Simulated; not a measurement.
Reactions of `C=C[SiH](Br)C=C`.

Isolated molecules relaxed with PBE0-D4/def2-TZVP; ΔE leaves out vibrations. CCSD(T)/CBS adds triple-zeta CCSD(T) − MP2 to the extrapolated MP2 energy (def2 sets, frozen cores). This one scheme is used for every species. Functionals use def2-TZVPP. For Br, Se outer-core shells are correlated without core-valence functions, which leaves a few kJ/mol of doubt a bond. Scalar relativity is left out up to krypton. Each species was taken in one conformer, which may not be the lowest.

| reaction | PBE0-D4 (kcal/mol) | ωB97X-V (kcal/mol) | CCSD(T)/CBS(def2) (kcal/mol) |
| --- | --- | --- | --- |
| `C=C[SiH](Br)C=C` + `N=C[SeH]` → `C=C/N=C\[SeH]` + `C=C[SiH2]Br` | 7.1 | 8.3 | 8.9 |
| `C=C[SiH](Br)C=C` + `O[Si](O)(O)S` → `C=CS[Si](O)(O)O` + `C=C[SiH2]Br` | 10.9 | 11.9 | 12.6 |
| `C=C[SiH](Br)C=C` + `BS` → `BSC=C` + `C=C[SiH2]Br` | 8.5 | 9.3 | 9.9 |
| `C=C[SiH](Br)C=C` + `[SiH3][SiH2]S` → `C=C[SiH2][SiH2]S` + `C=C[SiH2]Br` | 1.3 | 1.7 | 1.7 |

Largest T1 diagnostic: 0.015, for `BS`.

Wall times of runs on species here: PBE0-D4/def2-TZVP vibrational analysis (7 runs), 8 s to 3.1 min each. They ran on 2 to 4 threads of various AMD EPYC, Arm Neoverse and Intel Xeon processors (where recorded), plus one NVIDIA H100 GPU for one of the runs. Some shared hosts and GPUs; development build.
